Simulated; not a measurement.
Gas-phase electronic energies from the program, PBE0-D4/def2-TZVP geometries. CCSD(T)/CBS adds triple-zeta CCSD(T) − MP2 to the extrapolated MP2 energy (def2 sets, frozen cores). Functionals use def2-TZVPP. For Br outer-core shells are correlated without core-valence functions, which leaves a few kJ/mol of doubt a bond. Scalar relativity is left out up to krypton. One conformer a species, not always the lowest.

Consider the redistribution: `[SiH3][SiH2]Br` + `CC#CC[SiH3]` → `[SiH3]C[SiH2]Br` + `CC#C[SiH3]`.

```csv
level,ΔE (kcal/mol),difference from CCSD(T)/CBS
ωB97M-V,-18.6,-0.3
B2PLYP,-17.9,0.4
PBE,-13.3,5.0
HF/def2-TZVPP,-18.7,-0.4
MP2/def2-TZVPP,-20.1,-1.8
CCSD/def2-TZVPP,-18.1,0.2
CCSD(T)/def2-TZVPP,-18.2,0.1
MP2/def2-QZVPP,-20.2,-1.9
HF/CBS(def2),-18.9,-0.6
MP2/CBS(def2),-20.2,-1.9
CCSD(T)/CBS,-18.3,0
```

Largest T1 diagnostic among the species: 0.012.

From PBE to PBE0 (25 % exact exchange), in def2-TZVPP and without D4, ΔE moves by −1.0 kcal/mol.

CCSD(T)/CBS has its own doubt, a few kJ/mol and more with outer-core shells, so smaller differences from it don't rank the levels.

Wall times of runs on species here (8 to 13 atoms): PBE0-D4/def2-TZVPP single point (4 runs), 3.2 to 4 s each; PBE0-D4/def2-TZVP vibrational analysis (3 runs), 2.7 to 3.1 min each. They ran on 2 to 4 threads of Arm Neoverse V1 (where recorded). Some hosts were shared with other jobs. The program was a development build.
